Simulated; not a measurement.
Born–Oppenheimer molecular dynamics of Cl₂GaH₅Si (9 atoms, charge 0, multiplicity 1). It starts at the highest image of a converged band, a first-order saddle point between two minima.

These are results of RKS PBE-D4/def2-SVP, not measurements.

```yaml
ensemble: NVE (velocity Verlet)
time_step: 0.5 fs
steps_asked: 200
starting_velocities_drawn_for: 100 K
seed: 10818
```

Frames 1 fs apart, positions in Å.

Velocities at 50.0 fs (Å/ps):

```
Ga 8.17 2.75 -2.77
H -87.26 -61.27 41.30
Cl -4.14 -0.35 3.32
Cl -4.85 -1.40 -0.21
H -46.56 -47.15 22.65
Si -4.11 -0.90 0.31
H 6.98 -2.69 0.12
H 3.06 -3.83 4.10
H -10.19 11.46 5.89
```

```xyz
9
Properties=species:S:1:pos:R:3 time_fs=50.0 energy_less_start_eV=-1.290 T=1524
Ga -0.947 0.547 -0.232
H -3.812 -3.039 1.844
Cl -1.862 0.393 -2.229
Cl -1.499 2.225 1.125
H -3.138 -2.837 1.597
Si 1.204 -0.261 0.049
H 1.321 -0.351 1.519
H 1.275 -1.537 -0.726
H 2.184 0.701 -0.610
9
Properties=species:S:1:pos:R:3 time_fs=51.0 energy_less_start_eV=-1.298 T=1534
Ga -0.939 0.549 -0.235
H -3.901 -3.101 1.886
Cl -1.866 0.392 -2.225
Cl -1.504 2.223 1.125
H -3.183 -2.883 1.619
Si 1.200 -0.262 0.049
H 1.330 -0.355 1.521
H 1.279 -1.542 -0.721
H 2.173 0.713 -0.602
9
Properties=species:S:1:pos:R:3 time_fs=52.0 energy_less_start_eV=-1.267 T=1501
Ga -0.931 0.552 -0.237
H -3.983 -3.161 1.925
Cl -1.870 0.392 -2.222
Cl -1.509 2.222 1.124
H -3.235 -2.932 1.644
Si 1.196 -0.263 0.049
H 1.343 -0.361 1.526
H 1.284 -1.549 -0.715
H 2.159 0.723 -0.593
9
Properties=species:S:1:pos:R:3 time_fs=53.0 energy_less_start_eV=-1.275 T=1510
Ga -0.923 0.556 -0.240
H -4.050 -3.216 1.959
Cl -1.875 0.392 -2.218
Cl -1.514 2.220 1.124
H -3.301 -2.985 1.674
Si 1.193 -0.264 0.049
H 1.359 -0.368 1.532
H 1.291 -1.558 -0.706
H 2.143 0.732 -0.581
9
Properties=species:S:1:pos:R:3 time_fs=54.0 energy_less_start_eV=-1.329 T=1568
Ga -0.915 0.559 -0.243
H -4.103 -3.266 1.987
Cl -1.879 0.391 -2.214
Cl -1.519 2.218 1.123
H -3.382 -3.043 1.710
Si 1.190 -0.265 0.049
H 1.378 -0.376 1.539
H 1.299 -1.567 -0.696
H 2.127 0.741 -0.567
9
Properties=species:S:1:pos:R:3 time_fs=55.0 energy_less_start_eV=-1.352 T=1592
Ga -0.908 0.563 -0.246
H -4.147 -3.314 2.012
Cl -1.883 0.391 -2.210
Cl -1.524 2.216 1.122
H -3.472 -3.103 1.748
Si 1.187 -0.267 0.049
H 1.399 -0.386 1.545
H 1.309 -1.577 -0.684
H 2.110 0.750 -0.552
9
Properties=species:S:1:pos:R:3 time_fs=56.0 energy_less_start_eV=-1.302 T=1540
Ga -0.900 0.566 -0.249
H -4.195 -3.363 2.038
Cl -1.887 0.391 -2.206
Cl -1.528 2.213 1.121
H -3.557 -3.163 1.786
Si 1.184 -0.268 0.049
H 1.421 -0.397 1.548
H 1.319 -1.587 -0.671
H 2.093 0.759 -0.538
9
Properties=species:S:1:pos:R:3 time_fs=57.0 energy_less_start_eV=-1.302 T=1539
Ga -0.893 0.570 -0.253
H -4.261 -3.417 2.072
Cl -1.891 0.391 -2.202
Cl -1.534 2.211 1.120
H -3.625 -3.216 1.816
Si 1.181 -0.270 0.050
H 1.444 -0.407 1.548
H 1.331 -1.595 -0.657
H 2.078 0.770 -0.524
9
Properties=species:S:1:pos:R:3 time_fs=58.0 energy_less_start_eV=-1.353 T=1594
Ga -0.886 0.574 -0.256
H -4.344 -3.477 2.112
Cl -1.896 0.390 -2.198
Cl -1.538 2.208 1.119
H -3.675 -3.264 1.839
Si 1.179 -0.273 0.051
H 1.468 -0.418 1.544
H 1.344 -1.603 -0.642
H 2.065 0.782 -0.512
9
Properties=species:S:1:pos:R:3 time_fs=59.0 energy_less_start_eV=-1.338 T=1578
Ga -0.879 0.579 -0.259
H -4.432 -3.538 2.155
Cl -1.900 0.390 -2.193
Cl -1.543 2.205 1.118
H -3.720 -3.311 1.860
Si 1.178 -0.276 0.052
H 1.491 -0.429 1.536
H 1.357 -1.609 -0.627
H 2.054 0.795 -0.501
9
Properties=species:S:1:pos:R:3 time_fs=60.0 energy_less_start_eV=-1.294 T=1531
Ga -0.873 0.583 -0.262
H -4.511 -3.597 2.193
Cl -1.904 0.390 -2.189
Cl -1.548 2.202 1.116
H -3.774 -3.360 1.885
Si 1.177 -0.279 0.053
H 1.514 -0.439 1.524
H 1.371 -1.613 -0.613
H 2.045 0.809 -0.493
9
Properties=species:S:1:pos:R:3 time_fs=61.0 energy_less_start_eV=-1.297 T=1534
Ga -0.866 0.588 -0.265
H -4.576 -3.651 2.226
Cl -1.909 0.389 -2.184
Cl -1.553 2.199 1.115
H -3.842 -3.414 1.916
Si 1.176 -0.282 0.055
H 1.535 -0.449 1.511
H 1.386 -1.616 -0.600
H 2.038 0.824 -0.486
```

Of the whole run (100 fs, mean temperature of the second half 1617 K): The conserved energy stayed within 0.21 meV per atom of its start (net change 0.067 meV per atom), so the integration is sound. The kinetic energy rose, since the run started high on the potential surface and went downhill. It ends in pieces (Cl2GaH3Si + H2), so much of that is their flight and rotation, not heat. A run of 0.1 ps of so small a system gives no equilibrium averages. The orbitals stay closed-shell, which can raise the energy where a bond breaks towards radicals; this wasn't checked here.

The run took 3.4 min on 2 threads of Intel(R) Xeon(R) 6975P-C (Granite Rapids), on a shared host, peak memory 0.18 GiB.
